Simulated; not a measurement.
Reactions of C₂H₈GeO, SMILES `OC[CH2][GeH3]`.

Calculated with an electronic-structure code (gas phase, PBE0-D4/def2-TZVP geometries, no zero-point term in ΔE). CBS: MP2 limit from def2 TZ/QZ plus the TZ coupled-cluster correction, frozen cores. This one scheme is used for every species. Elements past krypton have def2 core potentials. For Ge, In, Te outer-core shells are correlated without core-valence functions, which leaves a few kJ/mol of doubt a bond. Scalar relativity is left out up to krypton. Each species was taken in one conformer, which may not be the lowest. Close contacts that the SMILES don't draw, and that count in the energies: In···O 2.48 Å in `OC[CH2][InH2]`.

```json
{"reaction": "`OC[CH2][GeH3]` + `N[SiH3]` → `[SiH3]N[CH2][GeH3]` + CH₃OH", "HF/CBS(def2) (kcal/mol)": "13.1", "CCSD(T)/CBS(def2) (kcal/mol)": "13.9"}
{"reaction": "`OC[CH2][GeH3]` + `CB[SiH](O)Cl` → `O[SiH](Cl)[GeH3]` + `CBCCO`", "HF/CBS(def2) (kcal/mol)": "-11.8", "CCSD(T)/CBS(def2) (kcal/mol)": "-11.7"}
{"reaction": "`OC[CH2][GeH3]` + `[GeH3][TeH]` → `[GeH3][Te][GeH3]` + `CCO`", "HF/CBS(def2) (kcal/mol)": "-22.1", "CCSD(T)/CBS(def2) (kcal/mol)": "-20.8"}
{"reaction": "`OC[CH2][GeH3]` + H₂ → `C[CH2][GeH3]` + H₂O", "HF/CBS(def2) (kcal/mol)": "-26.3", "CCSD(T)/CBS(def2) (kcal/mol)": "-25.1"}
{"reaction": "`OC[CH2][GeH3]` + `O[SiH](O)O` → `O[SiH](O)[O][GeH3]` + `CCO`", "HF/CBS(def2) (kcal/mol)": "-18.7", "CCSD(T)/CBS(def2) (kcal/mol)": "-12.2"}
{"reaction": "`OC[CH2][GeH3]` + H₂O → `OCO` + `[CH3][GeH3]`", "HF/CBS(def2) (kcal/mol)": "-2.2", "CCSD(T)/CBS(def2) (kcal/mol)": "3.0"}
{"reaction": "`OC[CH2][GeH3]` + NH₃ → `NC[CH2][GeH3]` + H₂O", "HF/CBS(def2) (kcal/mol)": "-0.7", "CCSD(T)/CBS(def2) (kcal/mol)": "-2.8"}
{"reaction": "`OC[CH2][GeH3]` + `FB[O][InH2]` → `FB[O][GeH3]` + `OC[CH2][InH2]`", "HF/CBS(def2) (kcal/mol)": "4.4", "CCSD(T)/CBS(def2) (kcal/mol)": "6.0"}
{"reaction": "`OC[CH2][GeH3]` + `O[SiH2]O` → `O[SiH2][O][GeH3]` + `CCO`", "HF/CBS(def2) (kcal/mol)": "-18.7", "CCSD(T)/CBS(def2) (kcal/mol)": "-12.1"}
{"reaction": "`OC[CH2][GeH3]` + `BS` → `BSCO` + `[CH3][GeH3]`", "HF/CBS(def2) (kcal/mol)": "0.9", "CCSD(T)/CBS(def2) (kcal/mol)": "-0.2"}
```

Largest T1 diagnostic: 0.016, for `FB[O][InH2]`.

Wall-clock times of runs on species here (2 to 14 atoms): PBE0-D4/def2-TZVP relaxation (26 runs), 0.15 s to 1.8 min each on 2 to 4 threads, plus one NVIDIA H100 GPU for one of the runs; PBE0-D4/def2-TZVP vibrational analysis (20 runs), 0.15 s to 3.1 min each on 2 to 4 threads. They ran on various AMD EPYC, Arm Neoverse and Intel Xeon processors (where recorded). Some hosts and some GPUs were shared, and the program was a development build.
